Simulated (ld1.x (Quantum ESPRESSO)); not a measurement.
**Cutoff test, barium, RRKJ**

ld1.x (Quantum ESPRESSO) 7.5 input, shortened:

```
&input
   title='Ba', zed=56., rel=2, dft='BLYP', iswitch=3,
   config='[Xe] 5d0 6s0 6p0', rel_dist='average'
 /
 &inputp
   pseudotype=2, tm=.false., rho0=0.01, lloc=-1, rcloc=2.85,
   nlcc=.true., new_core_ps=.true.
 /
3
5S  1  0   2.00   0.00  1.70  1.70  0.0
5P  2  1   6.00   0.00  2.65  2.65  0.0
5D  3  2   0.00   0.00  3.20  3.20  0.0
 &test
   configts(1)='5s2 5p6 5d0 6s0 6p0'
 /
```

Open shells are filled in proportion to 2j + 1 (rel_dist='average').

The pseudo-atom Hamiltonian at the reference potential is diagonalised in spherical Bessel functions j_l(qr) that vanish at 20 bohr, with q² up to the cutoff. All-electron valence levels (Ry): 5s -3.3627, 6s -0.9234, 5p1/2 -2.3635, 6p1/2 -0.6950, 5p3/2 -2.2068, 6p3/2 -0.6687, 5d3/2 -0.9536, 5d5/2 -0.9402.

**Question.** How do the lowest levels (Ry) of each channel move with the cutoff, and are there ghosts?

**Answer.**

```
cutoff (Ry)     s #1     s #2     s #3  p1/2 #1  p1/2 #2  p3/2 #1  p3/2 #2  p3/2 #3  p3/2 #4  d3/2 #1  d5/2 #1  d5/2 #2     f #1     f #2  Σ f·Δε (mRy)
          8  -5.2565  -2.6812  -0.7482  -2.3561  -0.7002  -2.2010  -0.7345  -0.3441  -0.1863  -0.9436  -0.9321  -0.3689  -0.3232  -0.1788        1394.0
         15  -7.7939  -3.2689  -0.8594  -2.3615  -0.7131  -2.2046  -1.6270  -0.5672  -0.2745  -0.9484  -0.9349  -0.3748  -0.3241  -0.1794         193.5
         25  -8.2402  -3.3142  -0.8716  -2.3625  -0.7134  -2.2055  -1.8441  -0.5821  -0.2789  -0.9484  -0.9349  -0.3783  -0.3241  -0.1794          97.0
         45  -8.8949  -3.3521  -0.8797  -2.3626  -0.7134  -2.2056  -1.8469  -0.5823  -0.2790  -0.9484  -0.9349  -0.3784  -0.3241  -0.1794          20.7
         60  -9.0936  -3.3620  -0.8818  -2.3626  -0.7134  -2.2056  -1.8471  -0.5823  -0.2790  -0.9484  -0.9349  -0.3784  -0.3241  -0.1794           1.1
         90  -9.1039  -3.3624  -0.8819  -2.3626  -0.7134  -2.2056  -1.8472  -0.5823  -0.2790  -0.9484  -0.9349  -0.3784  -0.3241  -0.1794           0.1
        400  -9.1055  -3.3625  -0.8820  -2.3626  -0.7134  -2.2056  -1.8473  -0.5823  -0.2790  -0.9484  -0.9349  -0.3784  -0.3241  -0.1794           0.0
```

Result: ghost states, extra bound levels that the all-electron valence spectrum of the same l lacks: s at -123.9 eV, p3/2 at -25.1 eV (a true bound ghost makes a file unfit for plane-wave use); 10 mRy is reached at 50 Ry and 1 mRy at 70 Ry.

7 of 7 tests not solved or not reliable.

Cost: the calculation behind this took 7.6 s of wall time on one thread (processor not recorded).
